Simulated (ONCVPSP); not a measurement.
Plane-wave convergence, ONCV potential for astatine (At)

```
Element                 : At
Generator               : ONCVPSP 4.0.1
Type                    : optimised norm-conserving Vanderbilt (ONCV)
Functional              : PBE
Relativity              : fully relativistic
Frozen core             : [Kr] 4d10 4f14
Valence charge          : 25
Reference configuration : 5s2 5p6 5d10 6s2 6p4.5 (charge +0.5)
Partial waves           : 5s+6s: rc 1.35 bohr, ncon 3, nbas 7, qcut 9.2 1/bohr, 2 projectors; 5p+6p: rc 1.25 bohr, ncon 4, nbas 7, qcut 9.4 1/bohr, 2 projectors; 5d: rc 1.65 bohr, ncon 4, nbas 9, qcut 9 1/bohr, 2 projectors, debl 2.1 Ha
Local potential         : polynomial inside 0.90 bohr (lpopt 5, dvloc0 4 Ha)
Core correction         : Teter function, fcfact 4.25, rcfact 1.25
```

Open shells are filled in proportion to 2j + 1.

Q: For each optimised wave give the share of its norm inside rc, the residual kinetic energy above qcut (Ha) and the cutoffs (Ha) for errors of 10, 1, 0.1 and 0.01 mHa per electron.

A:

```csv
wave,norm inside rc,residual KE,10 mHa,1 mHa,0.1 mHa,0.01 mHa
5s,0.975,5.0e-06,24.7,31.1,36.1,40.2
6s,0.150,1.3e-05,24.8,32.2,37.6,44.3
5p j=3/2,0.865,1.8e-04,29.5,38.3,56.8,99.1
6p j=3/2,0.046,9.5e-05,14.7,35.3,44.0,92.3
5p j=1/2,0.925,1.1e-04,18.6,35.2,44.8,96.6
6p j=1/2,0.062,1.4e-04,16.8,34.3,46.7,111.1
5d j=5/2,0.886,9.6e-07,23.6,29.1,33.5,37.2
d projector 2 j=5/2,0.102,4.8e-07,21.2,27.2,32.4,36.4
5d j=3/2,0.904,1.7e-06,24.5,30.0,34.3,38.0
d projector 2 j=3/2,0.104,1.0e-06,22.1,28.3,33.2,37.2
```

The occupied waves need 38 Ha and 57 Ha for 1 and 0.1 mHa. Note: no bound ghost flagged; GHOST(+) flagged for s at 100.5 eV, p3/2 at 420.1 eV.

The ONCVPSP run behind this needed 8.3 s on one thread (processor not recorded).
